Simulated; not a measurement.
Consider the substitution at a C–B bond: `CBCSC` + CH₃OH → `COCSC` + `BC`.

Computed with an electronic-structure code on PBE0-D4/def2-TZVP structures; ΔE is electronic, products minus reactants. CCSD(T)/CBS is the MP2 limit (def2-TZVPP, def2-QZVPP) plus CCSD(T) − MP2 in def2-TZVPP, frozen cores. This one scheme is used for every species. Functionals use def2-TZVPP. B3LYP here is the variant with VWN-RPA as its local correlation; programs differ in this. HSE06 is defined as in plane-wave codes. One conformer a species, not always the lowest.

```json
{"level": "LDA (SPW92)", "ΔE (kcal/mol)": "16.4", "difference from CCSD(T)/CBS": "-1.2"}
{"level": "PBE-D4", "ΔE (kcal/mol)": "16.6", "difference from CCSD(T)/CBS": "-1.0"}
{"level": "revPBE-D4", "ΔE (kcal/mol)": "16.2", "difference from CCSD(T)/CBS": "-1.4"}
{"level": "BLYP-D4", "ΔE (kcal/mol)": "14.9", "difference from CCSD(T)/CBS": "-2.7"}
{"level": "r2SCAN-D4", "ΔE (kcal/mol)": "16.6", "difference from CCSD(T)/CBS": "-1.0"}
{"level": "B97M-V", "ΔE (kcal/mol)": "17.0", "difference from CCSD(T)/CBS": "-0.6"}
{"level": "PBE0-D4", "ΔE (kcal/mol)": "17.5", "difference from CCSD(T)/CBS": "-0.1"}
{"level": "B3LYP-D4", "ΔE (kcal/mol)": "15.8", "difference from CCSD(T)/CBS": "-1.8"}
{"level": "r2SCANh-D4", "ΔE (kcal/mol)": "17.0", "difference from CCSD(T)/CBS": "-0.6"}
{"level": "HSE06-D4", "ΔE (kcal/mol)": "17.5", "difference from CCSD(T)/CBS": "-0.1"}
{"level": "BHLYP-D4", "ΔE (kcal/mol)": "16.3", "difference from CCSD(T)/CBS": "-1.3"}
{"level": "ωB97X-V", "ΔE (kcal/mol)": "15.9", "difference from CCSD(T)/CBS": "-1.7"}
{"level": "ωB97M-V", "ΔE (kcal/mol)": "16.9", "difference from CCSD(T)/CBS": "-0.7"}
{"level": "B2PLYP", "ΔE (kcal/mol)": "16.2", "difference from CCSD(T)/CBS": "-1.4"}
{"level": "PBE-QIDH", "ΔE (kcal/mol)": "17.7", "difference from CCSD(T)/CBS": "0.1"}
{"level": "PBE", "ΔE (kcal/mol)": "16.6", "difference from CCSD(T)/CBS": "-1.0"}
{"level": "revPBE", "ΔE (kcal/mol)": "16.7", "difference from CCSD(T)/CBS": "-0.9"}
{"level": "BLYP", "ΔE (kcal/mol)": "15.0", "difference from CCSD(T)/CBS": "-2.6"}
{"level": "r2SCAN", "ΔE (kcal/mol)": "16.6", "difference from CCSD(T)/CBS": "-1.0"}
{"level": "PBE0", "ΔE (kcal/mol)": "17.5", "difference from CCSD(T)/CBS": "-0.1"}
{"level": "B3LYP", "ΔE (kcal/mol)": "15.8", "difference from CCSD(T)/CBS": "-1.8"}
{"level": "r2SCANh", "ΔE (kcal/mol)": "17.0", "difference from CCSD(T)/CBS": "-0.6"}
{"level": "r2SCAN0", "ΔE (kcal/mol)": "17.4", "difference from CCSD(T)/CBS": "-0.2"}
{"level": "BHLYP", "ΔE (kcal/mol)": "16.2", "difference from CCSD(T)/CBS": "-1.4"}
{"level": "CAM-B3LYP", "ΔE (kcal/mol)": "15.8", "difference from CCSD(T)/CBS": "-1.8"}
{"level": "LC-ωPBE", "ΔE (kcal/mol)": "17.8", "difference from CCSD(T)/CBS": "0.2"}
{"level": "RPA@PBE/def2-TZVPP", "ΔE (kcal/mol)": "15.0", "difference from CCSD(T)/CBS": "-2.6"}
{"level": "HF/def2-SVP", "ΔE (kcal/mol)": "13.7", "difference from CCSD(T)/CBS": "-3.9"}
{"level": "MP2/def2-SVP", "ΔE (kcal/mol)": "14.6", "difference from CCSD(T)/CBS": "-3.0"}
{"level": "CCSD/def2-SVP", "ΔE (kcal/mol)": "13.8", "difference from CCSD(T)/CBS": "-3.8"}
{"level": "CCSD(T)/def2-SVP", "ΔE (kcal/mol)": "13.4", "difference from CCSD(T)/CBS": "-4.2"}
{"level": "HF/def2-TZVPP", "ΔE (kcal/mol)": "15.3", "difference from CCSD(T)/CBS": "-2.3"}
{"level": "MP2/def2-TZVPP", "ΔE (kcal/mol)": "17.5", "difference from CCSD(T)/CBS": "-0.1"}
{"level": "CCSD/def2-TZVPP", "ΔE (kcal/mol)": "16.8", "difference from CCSD(T)/CBS": "-0.8"}
{"level": "CCSD(T)/def2-TZVPP", "ΔE (kcal/mol)": "16.5", "difference from CCSD(T)/CBS": "-1.1"}
{"level": "HF/def2-QZVPP", "ΔE (kcal/mol)": "15.4", "difference from CCSD(T)/CBS": "-2.2"}
{"level": "MP2/def2-QZVPP", "ΔE (kcal/mol)": "18.2", "difference from CCSD(T)/CBS": "0.6"}
{"level": "SCS-MP2/def2-QZVPP", "ΔE (kcal/mol)": "17.0", "difference from CCSD(T)/CBS": "-0.6"}
{"level": "HF/CBS(def2)", "ΔE (kcal/mol)": "15.5", "difference from CCSD(T)/CBS": "-2.1"}
{"level": "CCSD/CBS(def2)", "ΔE (kcal/mol)": "17.9", "difference from CCSD(T)/CBS": "0.3"}
{"level": "CCSD(T)/CBS", "ΔE (kcal/mol)": "17.6", "difference from CCSD(T)/CBS": "0"}
```

Largest T1 diagnostic among the species: 0.011.

At CCSD(T), def2-SVP lies −4.2 kcal/mol from the extrapolated value and def2-TZVPP −1.1 kcal/mol. In def2-TZVPP, CCSD(T) changes the Hartree–Fock value by +1.2 kcal/mol (the triples alone add −0.3 kcal/mol) and MP2 changes it by +2.2 kcal/mol. From BLYP to BHLYP (50 % exact exchange), in def2-TZVPP and without D4, ΔE moves by +1.2 kcal/mol.

CCSD(T)/CBS has its own doubt, a few kJ/mol and more with outer-core shells, so smaller differences from it don't rank the levels.

Wall times of runs on species here (6 to 14 atoms): revPBE-D4/def2-TZVPP single point (4 runs), 1.1 to 2.6 s each on 2 to 4 threads; PBE0-D4/def2-TZVPP single point (4 runs), 1.2 to 4.4 s each on 2 to 4 threads; r2SCAN-D4/def2-TZVPP single point (4 runs), 1.9 to 7 s each on 2 to 4 threads; wB97X-V/def2-TZVPP single point (4 runs), 3.7 to 11 s each on 2 to 4 threads; MP2/def2-QZVPP single point (2 runs), 31 to 49 s each on 4 threads; CCSD(T)/def2-TZVPP single point (4 runs), 6.5 s to 5.7 min each on 2 to 4 threads. The processor was Arm Neoverse V1 (where recorded). Some hosts were shared, so the times are rough. The program was a development build.
